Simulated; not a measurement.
Gas-phase electronic energies from the program, PBE0-D4/def2-TZVP geometries. CCSD(T)/CBS adds triple-zeta CCSD(T) − MP2 to the extrapolated MP2 energy (def2 sets, frozen cores). This one scheme is used for every species. Functionals use def2-TZVPP. Each species was taken in one conformer, which may not be the lowest.

Consider the ligand exchange at the Si–O bond: `O=CO[SiH2][SiH2]O` + CH₃OH → `CO[SiH2][SiH2]O` + `O=CO`.

Question: Is it downhill or uphill in electronic energy at CCSD(T)/CBS, and by how much? (An estimate is asked.)

Answer: The calculation gave: Uphill: ΔE = +0.12 eV.

Question: What do these levels give: r2SCAN-D4, PBE0-D4, r2SCAN, PBE0, HF/def2-TZVPP, MP2/def2-TZVPP? (Estimate.)

Answer: Computed: r2SCAN-D4 0.12, PBE0-D4 0.11, r2SCAN 0.11, PBE0 0.08, HF/def2-TZVPP 0.02, MP2/def2-TZVPP 0.09 eV.

Largest T1 diagnostic among the species: 0.016.

In def2-TZVPP, CCSD(T) changes the Hartree–Fock value by +0.08 eV (the triples alone add +0.02 eV) and MP2 changes it by +0.07 eV. The D4 term adds +0.06 eV with B3LYP and +0.03 eV with PBE0; it sums over pairs of atoms, weighted by their polarisabilities, and B3LYP, whose exchange is more repulsive, gets the larger term.

B3LYP here is the variant with VWN-RPA as its local correlation; programs differ in this.

Wall-clock times of runs on species here (5 to 13 atoms): PBE0-D4/def2-TZVPP single point (4 runs), 1.2 to 2.5 s each on 2 threads, plus one NVIDIA H100 GPU for 2 of the runs; PBE0-D4/def2-TZVP vibrational analysis (2 runs), 29 to 51 s each on 2 threads. They ran on AMD EPYC or AMD EPYC 7R13 (where recorded). Some hosts and some GPUs were shared, so the times are rough. The program was a development build.
